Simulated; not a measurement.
Computed with an electronic-structure code on PBE0-D4/def2-TZVP structures; ΔE is electronic, products minus reactants. CBS: MP2 limit from def2 TZ/QZ plus the TZ coupled-cluster correction, frozen cores. This one scheme is used for every species. DFT in def2-TZVPP. def2 core potentials past Kr. For I outer-core shells are correlated without core-valence functions, which leaves a few kJ/mol of doubt a bond. Each species was taken in one conformer, which may not be the lowest.

Reaction (substitution at a C–O bond): `C#COC=C` + HI → `C=CI` + `C#CO`

(1) Is it downhill or uphill in electronic energy at CCSD(T)/CBS, and by how much? (Estimate.)

(2) What do these levels give: PBE-D4, PBE0-D4, ωB97X-V, B2PLYP, PBE, r2SCAN, HF/def2-TZVPP, SCS-MP2/def2-TZVPP, MP2/def2-QZVPP, SCS-MP2/def2-QZVPP, MP2/CBS(def2), CCSD/CBS(def2)? (An estimate is asked.)

Largest T1 diagnostic among the species: 0.013.

Results:

(1) The program gave: Downhill: ΔE = -17.4 kJ/mol.

(2) The calculation gave: PBE-D4 -10.8, PBE0-D4 -10.2, ωB97X-V -6.8, B2PLYP -11.4, PBE -11.3, r2SCAN -8.4, HF/def2-TZVPP -4.6, SCS-MP2/def2-TZVPP -16.9, MP2/def2-QZVPP -21.7, SCS-MP2/def2-QZVPP -19.5, MP2/CBS(def2) -23.6, CCSD/CBS(def2) -16.3 kJ/mol.

In def2-TZVPP, CCSD(T) changes the Hartree–Fock value by −8.3 kJ/mol (the triples alone add −1.1 kJ/mol) and MP2 changes it by −14.5 kJ/mol.

Wall times of runs on species here (2 to 9 atoms): PBE-D4/def2-TZVPP single point (4 runs), 0.4 to 2.7 s each; CCSD(T)/def2-QZVPP single point (2 runs), 2.6 to 33 s each. They ran on 2 to 4 threads of Arm Neoverse V1 or Arm Neoverse V2 (where recorded). Some hosts were shared, so the times are rough. The program was a development build.
